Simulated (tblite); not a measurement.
Species: C7H11FO.
Numbering: `[CH3:1][CH2:2][C@@:3]1([CH3:4])[CH2:5][C@H:6]1[C:7](=[O:8])[F:9]` (hydrogens: H10, H11, H12 on C1; H13, H14 on C2; H15, H16, H17 on C4; H18, H19 on C5; H20 on C6)

Geometry (GFN2-xTB, Å), atoms numbered from 1 in this order:
```xyz
20
C7H11FO angstrom
C      1.7200   -0.7420   -0.9403
C      1.1013    0.5442   -0.3992
C     -0.0534    0.2946    0.5495
C      0.3124   -0.4202    1.8303
C     -1.1732    1.2708    0.5865
C     -1.4179   -0.0888   -0.0384
C     -1.6025   -0.1641   -1.4793
O     -1.2951    0.5837   -2.3447
F     -2.2578   -1.3266   -1.8182
H      2.4984   -0.5028   -1.6602
H      2.1634   -1.3344   -0.1442
H      0.9661   -1.3442   -1.4431
H      1.8636    1.1201    0.1313
H      0.7529    1.1478   -1.2378
H      1.1189    0.1111    2.3319
H     -0.5384   -0.4681    2.5052
H      0.6448   -1.4356    1.6271
H     -1.1459    2.1066   -0.0970
H     -1.6692    1.4780    1.5227
H     -1.9934   -0.8194    0.5150
```

Calculated harmonic vibrations of the isolated species, GFN2-xTB (tblite), most abundant isotopes, no scaling. Against measured fundamentals such values can be off by several per cent, at times by over 20. One conformer, not necessarily the lowest.

Harmonic wavenumbers (cm⁻¹): 56.2, 80.2, 126.4, 153.0, 172.8, 219.4, 259.2, 315.8, 350.8, 387.7, 426.7, 506.3, 607.8, 658.6, 743.5, 813.6, 820.9, 890.6, 926.9, 937.7, 960.8, 1008.5, 1045.0, 1048.0, 1072.0, 1086.3, 1098.0, 1113.3, 1128.5, 1233.7, 1281.4, 1300.3, 1339.1, 1396.1, 1413.7, 1416.8, 1464.8, 1480.1, 1490.2, 1493.7, 1502.3, 1509.1, 1841.8, 2969.9, 3008.3, 3030.2, 3034.5, 3036.7, 3042.7, 3046.1, 3049.2, 3068.3, 3087.8, 3104.7.

A = 2206, B = 1267, C = 1084 MHz; mass 130.079 u (most abundant isotopes); point group C1, symmetry number 1.

What is the zero-point energy?

½Σν̃ = 36328 cm⁻¹ = 434.58 kJ/mol.

Entropy at 200 K, 1 bar (ideal gas, RRHO, classical rotation)?

Translation 161.27, rotation 116.57, vibration 75.34: S = 353.2 J/(mol K).

And Cp and H(200 K) − H(0)?

Cp = 117.94 J/(mol K), of which vibrations give 84.68 (their classical limit is 54 R = 449.0); H(200 K) − H(0) = 15.14 kJ/mol without the zero-point energy, 8.49 from vibrations.

Blend soft modes into free rotors: weight 1/[1 + (100 cm⁻¹/ν̃)⁴] for the oscillator and the rest for a rotor with moment μB/(μ + B), μ = h/(8π²ν), B = 10⁻⁴⁴ kg m². What vibrational entropy results?

71.49 J/(mol K) in place of 75.34, which changes −T·S at 200 K by +0.77 kJ/mol.

How do the functions run with temperature in this model?

| T (K) | S (J/(mol K)) | Cp (J/(mol K)) | H − H(0) (kJ/mol) | G − H(0) (kJ/mol) | ln q(vib) |
| --- | --- | --- | --- | --- | --- |
| 150 | 322.2 | 98.5 | 9.73 | -38.60 | 2.68 |
| 250 | 381.7 | 138.6 | 21.55 | -73.87 | 5.23 |
| 298.15 | 407.9 | 159.5 | 28.72 | -92.89 | 6.46 |
| 400 | 461.0 | 203.6 | 47.23 | -137.15 | 9.05 |
| 600 | 557.6 | 273.7 | 95.38 | -239.19 | 14.14 |
| 900 | 682.6 | 341.6 | 188.55 | -425.80 | 21.47 |

q(vib) and H(0) count from the zero-point level.

Which modes carry the vibrational entropy at 200 K?

56.2 cm⁻¹: 15.90; 80.2 cm⁻¹: 13.00; 126.4 cm⁻¹: 9.39; 153.0 cm⁻¹: 7.92; 172.8 cm⁻¹: 7.02; 219.4 cm⁻¹: 5.33 J/(mol K); the other 48 give 16.77 together.

Hindered rotation and anharmonicity are outside this model. Other conformers, if any are populated, would add a mixing term that is left out. The structure is chiral; the term R ln 2 for an equal mix with its mirror image is left out.

The GFN2-xTB harmonic vibrations run behind this (20 atoms in its input) took 0.7 s of wall time on one thread of Arm Neoverse V1, with a peak memory of 0.18 GiB. The host was shared with other jobs.
